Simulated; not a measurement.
Geometry (Å), basis def2-TZVPD:
```xyz
3

Zr    -0.11280    -0.20715    -0.17931
O      1.39873     0.73811    -0.50866
O     -0.83475     0.29765     1.40520
```

Output of a run of the program:

```
WARN dft: RAYON_NUM_THREADS=1 ignored (pool sized by the plan → 1); use --threads N
Functional definition: wB97X
integrals: 0.06 GiB planned
720 factors; their error is unknown
integrals: 0.09 GiB planned
200 factors; integrals over basis functions are off by at most 2.9e-5 eV
mean field: 0.46 GiB planned
mean field evaluation 1: about -5353.5172 eV, gradient 1.1e2 eV
mean field evaluation 2: about -5091.4577 eV, gradient 3.4e2 eV
mean field evaluation 4: about -5375.6294 eV, gradient 6.5e0 eV
mean field evaluation 8: about -5375.7176 eV, gradient 7.8e-2 eV
mean field evaluation 16: about -5375.7430 eV, gradient 2.3e-4 eV
mean field -5375.74295401 eV, -197.5549097505 hartree, gradient 8.3e-5 eV, S^2 0.000000; 0 other end points of the search recorded, 0 dependent functions left out
reference -5375.74291653 eV, -197.5549083732 hartree; 14, 14 occupied and 106, 106 virtual orbitals, 720 factors
Total energy: -5375.74291653 eV, -197.5549083732 hartree
```

Problem. Write an input that produces this run.

Solution. This is not unique; one that fits is 
Input:
```yaml
crystal:
  periodic: [false, false, false]
  atoms:
    - {symbol: Zr, position_ang: [-0.11279626, -0.20715239, -0.17930792]}
    - {symbol: O, position_ang: [1.39872802, 0.73811048, -0.50865874]}
    - {symbol: O, position_ang: [-0.83474674, 0.29765149, 1.40519833]}
basis:
  gaussian:
    orbitals: def2-TZVPD
hamiltonian:
  xc: {name: wB97X}
```
